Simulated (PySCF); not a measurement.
These compounds are isomers of formula C7H10O.

A. `InChI=1S/C7H10O/c1-2-6-5-3-7(6)8-4-5/h2,5-7H,1,3-4H2/t5-,6-,7-/m1/s1`
B. SMILES C(=C(\C#C)CO)/CC
C. `O=C1C[C@@H]2CC[C@H]1C2`
D. `C=C(CC1=CC1)OC`
E. `InChI=1S/C7H10O/c1-2-3-4-5-6-7-8/h2-6,8H,1,7H2/b4-3-,6-5+`

Spectrum 1. 13C{1H} NMR (computed): δ 171.1 (C), 130.4 (C), 106.6 (CH), 84.5 (CH2), 56.2 (CH3), 40.1 (CH2), 10.4 (CH2).

Spectrum 2. 13C{1H} NMR (computed): δ 157.5 (CH), 127.3 (C), 91.0 (C), 84.9 (CH), 66.1 (CH2), 27.0 (CH2), 16.4 (CH3).

Spectrum 3. 13C{1H} NMR (computed): δ 145.7 (CH), 139.7 (CH), 137.1 (CH), 136.7 (CH), 128.3 (CH), 125.5 (CH2), 68.4 (CH2).

Spectrum 4. 13C{1H} NMR (computed): δ 145.1 (CH), 124.2 (CH2), 86.7 (CH), 73.0 (CH2), 63.5 (CH), 44.7 (CH), 38.4 (CH2).

Spectrum 5. 13C{1H} NMR (computed): δ 219.8 (C), 52.6 (CH), 47.5 (CH2), 39.1 (CH2), 38.3 (CH), 30.6 (CH2), 27.1 (CH2).

Level of theory: GFN2-xTB geometry, shielding tensors at PBE0/pcSseg-1 (GIAO), in PySCF 2.14 (non-relativistic Hamiltonian, fast rotation and ring inversion assumed for equivalent nuclei, one computed conformer, gas phase).

Scale: 13C (σ = 186.93 ppm) vs TMS (reference shieldings calculated alike). Shifts are as computed. Against solution values, carbons near 30 ppm lie about +3 ppm off and those near 130 ppm about +5 ppm. Of 1211 compounds with measured shifts, 218 miss one by over three times the rms of a fit or turn the order of signals round; such compounds aren't used in these exercises.

Problem. Match each spectrum to its structure.

Solution. 1–D, 2–B, 3–E, 4–A, 5–C.

- Spectrum 1 (D): 7 13C signals; δC 171.1 is an alkene carbon bearing oxygen; δC 130.4 is a fully substituted alkene carbon.
- Spectrum 2 (B): 7 13C signals; δC 157.5 is an alkene CH; δC 127.3 is a fully substituted alkene carbon.
- Spectrum 3 (E): 7 13C signals; δC 145.7 is an alkene CH; δC 139.7 is an alkene CH.
- Spectrum 4 (A): 7 13C signals; δC 145.1 is an alkene CH; δC 124.2 is a terminal =CH2 carbon.
- Spectrum 5 (C): 7 13C signals; δC 219.8 is a ketone carbonyl carbon; δC 52.6 is an sp3 CH α to a carbonyl.

Timing: 5 timed runs behind this (PBE0/pcSseg-1 NMR shielding; inputs of 18 atoms) took 20 to 69 s of wall time each (median 47 s), on one thread of Arm Neoverse V1 or Arm Neoverse V2 (where recorded). Some hosts were shared with other jobs, which can slow a run.
